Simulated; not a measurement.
Computed with an electronic-structure code on PBE0-D4/def2-TZVP structures; ΔE is electronic, products minus reactants. CBS: MP2 limit from def2 TZ/QZ plus the TZ coupled-cluster correction, frozen cores. This one scheme is used for every species. DFT in def2-TZVPP. For Se outer-core shells are correlated without core-valence functions, which leaves a few kJ/mol of doubt a bond. Scalar relativity is left out up to krypton. Each species was taken in one conformer, which may not be the lowest.

Consider the formal exchange of groups at the Se–Si bond: `P[SiH2][SeH]` + `O=CO[SiH3]` → `O=C([SeH])O[SiH3]` + `[SiH3]P`.

`P[SiH2][SeH]`:

```xyz
8

P     1.580   -1.031    0.487
Si   -0.304   -0.309   -0.503
Se   -1.001    1.627    0.483
H     2.195    0.249    0.447
H     1.066   -0.845    1.798
H    -1.338   -1.367   -0.375
H    -0.025   -0.093   -1.946
H    -2.174    1.768   -0.392
```

`O=CO[SiH3]`:

```xyz
8

O     0.406    0.699   -1.676
C    -0.585    0.108   -1.356
O    -0.812   -0.367   -0.134
Si    0.385   -0.116    1.044
H    -1.423   -0.111   -2.033
H    -0.195   -0.761    2.242
H     1.642   -0.783    0.643
H     0.582    1.332    1.269
```

`O=C([SeH])O[SiH3]`:

```xyz
9

O    -0.794   -1.636    0.002
C    -1.047   -0.467    0.034
Se   -2.851    0.176    0.119
O    -0.134    0.501    0.015
Si    1.497    0.020   -0.060
H    -2.473    1.593    0.130
H     2.209    1.316   -0.065
H     1.846   -0.774    1.136
H     1.747   -0.728   -1.310
```

`[SiH3]P`:

Cartesian coordinates in Å:
```
Si 0.548 -0.540 -0.281
P -1.335 0.328 0.607
H 0.172 -1.299 -1.502
H 1.133 -1.479 0.711
H 1.569 0.478 -0.641
H -1.456 1.330 -0.393
H -0.632 1.182 1.500
```

```csv
species,ωB97X-V energy (Eh)
`P[SiH2][SeH]`,-3035.13134
`O=CO[SiH3]`,-480.47126
`O=C([SeH])O[SiH3]`,-2881.80895
`[SiH3]P`,-633.76197
```

Task: Work out ΔE.

Result: ΔE = (-2881.80895) + (-633.76197) − (-3035.13134) − (-480.47126) = 0.03168 Eh = +83.2 kJ/mol. CCSD(T)/CBS gives +89.6 kJ/mol.

Largest T1 diagnostic among the species: 0.016.

From PBE to PBE0 (25 % exact exchange), in def2-TZVPP and without D4, ΔE moves by +7.8 kJ/mol. In def2-TZVPP, CCSD(T) changes the Hartree–Fock value by −11.4 kJ/mol (the triples alone add −2.9 kJ/mol) and MP2 changes it by −8.6 kJ/mol.

Wall times of runs on species here (7 to 9 atoms): PBE0-D4/def2-TZVPP single point (4 runs), 2.1 to 5.5 s each on 2 to 4 threads; wB97X-V/def2-TZVPP single point (4 runs), 6.5 to 14 s each on 2 to 4 threads; PBE0-D4/def2-TZVP relaxation (4 runs), 15 to 65 s each on 2 to 4 threads; CCSD(T)/def2-TZVPP single point (4 runs), 14 s to 5.8 min each on 2 to 4 threads; PBE0-D4/def2-TZVP vibrational analysis (3 runs), 78 s to 2.6 min each on 2 threads. They ran on various Arm Neoverse processors (where recorded). Some hosts were shared, and the program was a development build.
